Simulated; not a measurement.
Geometry (Å), basis def2-TZVPD:
```xyz
19

C      2.55093     0.06000    -0.38148
C      1.13582     0.45689    -0.78759
C      0.02592    -0.19855     0.07142
C      0.13511     0.19360     1.50349
C     -1.35787     0.14257    -0.50509
C     -2.50329    -0.61641     0.15749
H      2.77519     0.37633     0.63853
H      3.29141     0.51402    -1.04252
H      2.68274    -1.02401    -0.42981
H      1.02400     1.54422    -0.73134
H      0.96325     0.17958    -1.83228
H      0.16730    -1.28447    -0.00427
H      0.70911    -0.38379     2.21396
H     -0.26875     1.14236     1.83646
H     -1.35220    -0.06811    -1.57854
H     -1.52121     1.22121    -0.40495
H     -2.37259    -1.69559     0.04494
H     -2.55377    -0.40122     1.22640
H     -3.46424    -0.34913    -0.28600
```

Output of a run of the program:

```
WARN dft: RAYON_NUM_THREADS=12 ignored (pool sized by the plan → 12); use --threads N
Functional definition: r2SCAN0
integrals: 0.34 GiB planned
1707 factors; their error is unknown
0.54 GiB of the device are held for the grids
2.26 GiB of device memory are held for the factors and their scratch space
mean field: 3.35 GiB planned
mean field evaluation 1: about -6418.3436 eV, gradient 5.1e1 eV
mean field evaluation 2: about -6416.1885 eV, gradient 5.4e1 eV
mean field evaluation 4: about -6430.7882 eV, gradient 2.4e0 eV
mean field evaluation 8: about -6430.8251 eV, gradient 4.3e-2 eV
mean field evaluation 16: about -6430.7729 eV, gradient 4.7e-4 eV
mean field -6430.77288583 eV, -236.3265446198 hartree, gradient 6.7e-5 eV, S^2 0.757446; 0 other end points of the search recorded, 0 dependent functions left out
the calculation of the forces begins
reference -6430.77290140 eV, -236.3265451919 hartree; 25, 24 occupied and 314, 315 virtual orbitals, 1707 factors
Total energy: -6430.77290140 eV, -236.3265451919 hartree
Atom 0 at     2.550930     0.060000    -0.381483 Å, force    -0.125035     0.015885    -0.014953 eV/Å
Atom 1 at     1.135822     0.456893    -0.787586 Å, force    -0.035103    -0.097603     0.119400 eV/Å
Atom 2 at     0.025923    -0.198554     0.071417 Å, force     0.019714     0.076595    -0.135136 eV/Å
Atom 3 at     0.135109     0.193603     1.503490 Å, force    -0.007281     0.000259    -0.054874 eV/Å
Atom 4 at    -1.357865     0.142566    -0.505091 Å, force     0.048016    -0.080148     0.103811 eV/Å
Atom 5 at    -2.503293    -0.616408     0.157489 Å, force     0.110451     0.049360    -0.040155 eV/Å
Atom 6 at     2.775190     0.376334     0.638527 Å, force    -0.031768    -0.029539    -0.108031 eV/Å
Atom 7 at     3.291413     0.514022    -1.042518 Å, force    -0.091727    -0.049050     0.076682 eV/Å
Atom 8 at     2.682744    -1.024015    -0.429805 Å, force    -0.024531     0.122617     0.002696 eV/Å
Atom 9 at     1.023999     1.544216    -0.731338 Å, force     0.006489    -0.094955     0.001275 eV/Å
Atom 10 at     0.963254     0.179580    -1.832285 Å, force     0.015781     0.024015     0.104614 eV/Å
Atom 11 at     0.167297    -1.284466    -0.004269 Å, force    -0.021743     0.090234     0.005135 eV/Å
Atom 12 at     0.709111    -0.383789     2.213960 Å, force    -0.043821     0.046937    -0.067083 eV/Å
Atom 13 at    -0.268749     1.142362     1.836464 Å, force     0.029165    -0.075055    -0.041469 eV/Å
Atom 14 at    -1.352202    -0.068114    -1.578540 Å, force     0.006109     0.014400     0.104430 eV/Å
Atom 15 at    -1.521210     1.221209    -0.404953 Å, force     0.022674    -0.097560    -0.000320 eV/Å
Atom 16 at    -2.372593    -1.695591     0.044941 Å, force    -0.006111     0.125702     0.007438 eV/Å
Atom 17 at    -2.553767    -0.401222     1.226398 Å, force     0.011964    -0.015975    -0.114138 eV/Å
Atom 18 at    -3.464237    -0.349129    -0.285996 Å, force     0.116755    -0.026117     0.050679 eV/Å
Dipole moment:     0.015372     0.000681    -0.052976 e Å
```

### Question
Write an input that produces this run.

### Answer
Several could match; the one computed here: 
Input:
```yaml
crystal:
  periodic: [false, false, false]
  atoms:
    - {symbol: C, position_ang: [2.55092980, 0.05999995, -0.38148346]}
    - {symbol: C, position_ang: [1.13582222, 0.45689305, -0.78758578]}
    - {symbol: C, position_ang: [0.02592254, -0.19855405, 0.07141675]}
    - {symbol: C, position_ang: [0.13510911, 0.19360314, 1.50349011]}
    - {symbol: C, position_ang: [-1.35786510, 0.14256627, -0.50509109]}
    - {symbol: C, position_ang: [-2.50329334, -0.61640794, 0.15748917]}
    - {symbol: H, position_ang: [2.77519043, 0.37633379, 0.63852734]}
    - {symbol: H, position_ang: [3.29141287, 0.51402166, -1.04251820]}
    - {symbol: H, position_ang: [2.68274392, -1.02401482, -0.42980507]}
    - {symbol: H, position_ang: [1.02399855, 1.54421612, -0.73133825]}
    - {symbol: H, position_ang: [0.96325388, 0.17958024, -1.83228496]}
    - {symbol: H, position_ang: [0.16729708, -1.28446569, -0.00426872]}
    - {symbol: H, position_ang: [0.70911065, -0.38378882, 2.21396004]}
    - {symbol: H, position_ang: [-0.26874901, 1.14236176, 1.83646442]}
    - {symbol: H, position_ang: [-1.35220231, -0.06811366, -1.57854039]}
    - {symbol: H, position_ang: [-1.52120972, 1.22120892, -0.40495286]}
    - {symbol: H, position_ang: [-2.37259314, -1.69559150, 0.04494076]}
    - {symbol: H, position_ang: [-2.55376718, -0.40122154, 1.22639780]}
    - {symbol: H, position_ang: [-3.46423730, -0.34912879, -0.28599590]}
basis:
  gaussian:
    orbitals: def2-TZVPD
hamiltonian:
  xc: {name: r2SCAN0}
magnetization: {spin_polarized: true, initial_magnetization: 1}
output: {forces: true}
```
